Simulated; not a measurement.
Task: Ts, configuration [Rn] 5f14 6d10 7s2 7p5 (a chosen configuration; the ground configuration is not known). All-electron calculation, Dirac Kohn-Sham, LDA (Slater exchange, Perdew-Wang correlation), spin-unpolarised, spherical densities, finite nucleus; open shells fill j = l - 1/2 first; Fermi nuclear charge, rms radius 6.13 fm (estimated from 0.836 A^(1/3) + 0.57 fm). Program: a radial shooting solver on a logarithmic mesh with Libxc functionals. Some entries of the table are withheld. Estimate them.

| orbital | occ. | eigenvalue (eV) | <r^2> (bohr^2) |
|---|---|---|---|
| 1s1/2 | 2 | (1) | 0.0001199 |
| 2s1/2 | 2 | -44908.34 | (2) |
| 2p1/2 | 2 | -44012.23 | 0.001051 |
| 2p3/2 | 4 | -30002.17 | 0.002198 |
| 3s1/2 | 2 | -12168.14 | 0.01129 |
| 3p1/2 | 2 | -11678.23 | (3) |
| 3p3/2 | 4 | -8264.090 | (4) |
| 3d3/2 | 4 | -7443.878 | 0.01142 |
| 3d5/2 | 6 | -6896.251 | 0.01291 |
| 4s1/2 | 2 | -3562.281 | 0.05075 |
| 4p1/2 | 2 | -3310.507 | 0.04868 |
| 4p3/2 | 4 | -2322.901 | 0.07244 |
| 4d3/2 | 4 | -1919.889 | 0.06815 |
| 4d5/2 | 6 | -1768.940 | 0.07471 |
| 4f5/2 | 6 | -1241.667 | (5) |
| 4f7/2 | 8 | -1196.591 | (6) |
| 5s1/2 | 2 | -974.0311 | 0.1929 |
| 5p1/2 | 2 | -856.7790 | 0.1975 |
| 5p3/2 | 4 | -563.3814 | 0.2889 |
| 5d3/2 | 4 | -389.8285 | 0.3191 |
| 5d5/2 | 6 | -349.8058 | 0.3496 |
| 6s1/2 | 2 | -202.7881 | 0.7572 |
| 6p1/2 | 2 | -157.2217 | 0.8390 |
| 5f5/2 | 6 | -141.9313 | 0.4439 |
| 5f7/2 | 8 | -132.7664 | 0.4649 |
| 6p3/2 | 4 | -88.5791 | 1.305 |
| 6d3/2 | 4 | (7) | 1.945 |
| 6d5/2 | 6 | (8) | 2.222 |
| 7s1/2 | 2 | -23.7030 | 4.004 |
| 7p1/2 | 2 | -12.3671 | 5.574 |
| 7p3/2 | 3 | -4.7686 | 11.56 |

Result: 
(1) 1s1/2 eigenvalue (eV): -216044.8
(2) 2s1/2 <r^2> (bohr^2): 0.001685
(3) 3p1/2 <r^2> (bohr^2): 0.009714
(4) 3p3/2 <r^2> (bohr^2): 0.01570
(5) 4f5/2 <r^2> (bohr^2): 0.06292
(6) 4f7/2 <r^2> (bohr^2): 0.06576
(7) 6d3/2 eigenvalue (eV): -33.7145
(8) 6d5/2 eigenvalue (eV): -27.4361

The calculation behind this needed 0.22 s on one thread (processor not recorded).
